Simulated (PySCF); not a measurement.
**First hyperpolarisability: SMILES Brc1cncs1, C₃H₂BrNS**

Cartesian coordinates in Å; atom numbers follow the order of the lines, from 1:
```xyz
8

Br    2.652   -0.603    1.350
C     0.914   -0.270    0.778
C     0.511    0.595   -0.194
N    -0.833    0.635   -0.404
C    -1.451   -0.181    0.390
S    -0.440   -1.066    1.460
H     1.175    1.218   -0.776
H    -2.525   -0.318    0.402
```

Method used: quadratic response CAM-B3LYP/def2-TZVPD first hyperpolarisability, Taylor convention, gas phase (PySCF 2.14.0). Geometry: PBE0-D3(BJ)/def2-TZVP.

The calculation is non-relativistic, which matters for the atoms heavier than Zn.

Problem. Give β for the processes computed.

Solution. In au, Taylor convention; the vector part is βᵢ = ⅓ Σⱼ (βᵢⱼⱼ + βⱼᵢⱼ + βⱼⱼᵢ); β∥ is 3/5 of the vector part along the dipole, the dipole points from − to +:
| process | λ (nm) | β vector norm | β∥ | β HRS | depolarisation ratio |
| --- | --- | --- | --- | --- | --- |
| static β(0;0,0) | ∞ | 110.9 | -66.5 | 52.3 | 3.54 |
| second harmonic β(−2ω;ω,ω) | 1907 | 115.7 | -69.2 | 55.2 | 3.49 |
| Pockels β(−ω;ω,0) | 1907 | 112.4 | -67.4 | – | – |
| second harmonic β(−2ω;ω,ω) | 1064 | 129.9 | -76.0 | 63.6 | 3.40 |
| Pockels β(−ω;ω,0) | 1064 | 116.0 | -69.4 | – | – |

Problem. Which lowest excitations, dipole and polarisabilities go with it?

Solution. S1 5.39 eV (f = 0.158); S2 5.42 eV (f = 0.000); S3 5.48 eV (f = 0.000); dipole 1.13 D; isotropic α 79.5 au static, 79.8 au at 1907 nm, 80.4 au at 1064 nm, 80.6 au at 953.5 nm, 83.4 au at 532 nm.

Time and hardware: the PySCF run behind this (8 atoms in its input) took 58 s of wall time on one thread of Arm Neoverse V1, with a peak memory of 1.1 GiB. The host was shared with other jobs, which can slow a run.
